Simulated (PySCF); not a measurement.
Work out the structure from these simulated measurements.

Formula: C4H12FNSi2.

- NMR, other nuclei: isotropic shieldings of nuclei other than C and H, by class: 206 (1 N), 440 (1 F), 339 (1 Si), 421 (1 Si) ppm [GIAO PBE0/pcSseg-1]
- Dipole: 1.86 D [PBE0/pcSseg-1]
- 13C NMR: chemical shifts (computed TMS as zero) by class: 52.7 (1 C), 44.0 (1 C), 34.3 (1 C), 33.7 (1 C) ppm [GIAO PBE0/pcSseg-1]
- 1H NMR: chemical shifts (computed TMS as zero) by class: 5.81 (1 H), 5.79 (1 H), 4.35 (1 H), 4.05 (1 H), 3.79 (1 H), 3.51 (1 H), 2.11 (1 H), 2.09 (1 H), 1.40 (3 H), 0.03 (1 H) ppm [GIAO PBE0/pcSseg-1]
- Rotational structure: rotational constants A, B, C: 2.915, 0.699, 0.686 GHz [GFN2-xTB]

Gas-phase values; electronic properties from PySCF, density fitting. Levels stand in brackets. Isolated species at its GFN2-xTB geometry (one conformer only). NMR values are class means; diastereotopic atoms form classes of their own.

Q: Propose a structure and show how it fits.

A: Numbering: `[CH3:1][C@:2]1([SiH2:3][SiH2:4][F:5])[CH2:6][CH2:7][NH:8]1`. Its formula, C4H12FNSi2, gives 1 degree of unsaturation: 1 ring and 0 π bonds in the structure found. 4 carbons fall into 4 classes; from least to most shielded: ring sp3 carbon bound to nitrogen [C2] (52.7 ppm), ring sp3 carbon bound to nitrogen [C7] (44.0 ppm), methyl carbon [C1] (34.3 ppm), four-membered-ring carbon [C6] (33.7 ppm). Hydrogen classes from least to most shielded: 1 H on a fluorine-bound silicon, Si4 (5.81 ppm), 1 H on a fluorine-bound silicon, Si4 (5.79 ppm), 1 H on an SiH2 silicon, Si3 (4.35 ppm), 1 H on an SiH2 silicon, Si3 (4.05 ppm), 1 H on an sp3 carbon bound to nitrogen, C7 (3.79 ppm), 1 H on an sp3 carbon bound to nitrogen, C7 (3.51 ppm), 1 H on a four-membered-ring carbon, C6 (2.11 ppm), 1 H on a four-membered-ring carbon, C6 (2.09 ppm), 3 H on a methyl carbon, C1 (1.40 ppm), 1 H on a secondary amine nitrogen, N8 (0.03 ppm). The other shieldings belong to: 206 ppm, secondary amine nitrogen [N8]; 440 ppm, silicon-bound fluorine [F5]; 339 ppm, fluorine-bound silicon [Si4]; 421 ppm, SiH2 silicon [Si3]. The optimised geometry has point group C1 and is an asymmetric top. Structure: `C[C@]1([SiH2][SiH2]F)CCN1`. Computed isomers that give other values at the same levels: `FC[Si@]1(C[SiH3])CCN1` (13C chemical shifts (computed TMS as zero) by class: 81.7 (1 C), 46.1 (1 C), 19.6 (1 C), -3.6 (1 C) ppm); `F[SiH2]N[SiH2]CC1CC1` (13C chemical shifts (computed TMS as zero) by class: 21.9 (1 C), 8.6 (2 C), 7.6 (1 C) ppm); `F[SiH2]N(C[SiH3])C1CC1` (13C chemical shifts (computed TMS as zero) by class: 35.4 (1 C), 34.6 (1 C), 6.5 (2 C) ppm). The assignments are read from this structure; whether some other isomer fits the data as well wasn't checked. The mirror image fits equally.

Shape of the structure used: `[CH3:1][C@:2]1([SiH2:3][SiH2:4][F:5])[CH2:6][CH2:7][NH:8]1`: C1–C2–Si3–Si4 66°, C2–Si3–Si4–F5 -164°.

Time and hardware: 4 timed runs behind this (PBE0/pcSseg-1 NMR shielding; inputs of 20 atoms) took 43 to 83 s of wall time each, on one thread of Arm Neoverse N1 or Arm Neoverse V1. The hosts were shared, so the times are rough.
